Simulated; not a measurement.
Reactions of CHClF2 (`FC(F)Cl`).

Gas-phase electronic energies from the program, PBE0-D4/def2-TZVP geometries. CBS: MP2 limit from def2 TZ/QZ plus the TZ coupled-cluster correction, frozen cores. This one scheme is used for every species. def2 core potentials past Kr. For I outer-core shells are correlated without core-valence functions, which leaves a few kJ/mol of doubt a bond. One conformer a species, not always the lowest.

(1) Order these by ΔE at CCSD(T)/CBS, lowest first. (Estimate.)
A. `FC(F)Cl` + H₂ → `FCCl` + H–F
B. `FC(F)Cl` + `CF` → `FCC(F)Cl` + H–F
C. `FC(F)Cl` + HI → `FC(F)I` + HCl
D. `FC(F)Cl` + HCl → `FC(Cl)Cl` + H–F

Largest T1 diagnostic: 0.011, for `FC(F)Cl`.

Results:

(1) A (-74.0 kJ/mol), B (-37.1 kJ/mol), C (+0.1 kJ/mol), D (+13.8 kJ/mol).

Wall times of runs on species here: PBE0-D4/def2-TZVP vibrational analysis (10 runs), 0.15 s to 2.2 min each. They ran on 2 to 4 threads of Arm Neoverse V2 (where recorded). Some shared hosts; development build.
